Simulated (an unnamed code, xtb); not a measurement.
## Two isomers of C4H7BrClF

Structure X: `CC[C@](F)(Cl)CBr`, a singlet. Structure Y: `FC[C@H](Br)CCCl`, a singlet. Both are isolated molecules in the gas phase, relaxed with PBE-D3(BJ)/def2-SVP, each in the lowest conformer that the search found.

Quicker runs give these differences E(Y) − E(X): GFN2-xTB +16.5 kJ/mol; HF/STO-3G +26.4 kJ/mol (at GFN2-xTB geometries); r2SCAN-D4/def2-SVP +27.6 kJ/mol (at GFN2-xTB geometries).

Estimate E(Y) − E(X) at the level CCSD(T)/def2-SVP + ΔMP2/def2-TZVPP.

Calculated at CCSD(T)/def2-SVP + ΔMP2/def2-TZVPP: E(Y) − E(X) = +17.4 kJ/mol, so structure X lies lower.

The same difference at several levels:

```tsv
level	geometry	E(Y) − E(X) (kJ/mol)	departure from the last row (kJ/mol)	job, with rough time for the two
GFN2-xTB	GFN2-xTB	+16.5	−0.9	optimisation
HF/STO-3G	GFN2-xTB	+26.4	+9.0	single point, 0.44 s
r2SCAN-D4/def2-SVP	GFN2-xTB	+27.6	+10.1	single point, 3.6 s
PBE-D3(BJ)/def2-SVP	PBE-D3(BJ)/def2-SVP	+26.4	+8.9	optimisation, 19 s
HF/def2-SVP	PBE-D3(BJ)/def2-SVP	+7.1	−10.3	part of the CCSD(T) run
MP2/def2-SVP	PBE-D3(BJ)/def2-SVP	+24.4	+6.9	part of the CCSD(T) run
CCSD(T)/def2-SVP	PBE-D3(BJ)/def2-SVP	+22.5	+5.1	single point
CCSD(T)/def2-SVP + ΔMP2/def2-TZVPP	PBE-D3(BJ)/def2-SVP	+17.4		single point, 1.8 min
```

As drawn, both hold the same kinds of bond in the same numbers. Structure X has 1 methyl group, Y 0.

The levels shown agree on the order. The largest departure from CCSD(T)/def2-SVP + ΔMP2/def2-TZVPP is that of HF/def2-SVP, 10.3 kJ/mol. The last row adds to CCSD(T) the change of the MP2 difference between the two basis sets, here −5.1 kJ/mol.

With thermal terms from frequencies at re-optimised GFN2-xTB minima (ideal gas, soft modes damped towards free rotors, one conformer each, 298.15 K, 1 atm): on the last row, ΔE + ΔZPE = +18.6, ΔH = +18.2, ΔG = +17.2 kJ/mol.

The correlated steps freeze 19 core orbitals; the filled d shell of Br is correlated, in a basis made for valence electrons. Run with the unnamed code, xtb 6.7.1; the last row on 4 threads of Arm Neoverse V2 on a shared host.

Wall time of the runs with 14 atoms in the input: unnamed code (10 runs), 0.22 to 44 s each. They ran on 4 threads of Arm Neoverse V2. The times give a sense of scale. The machines were shared, and the unnamed code was a development build.
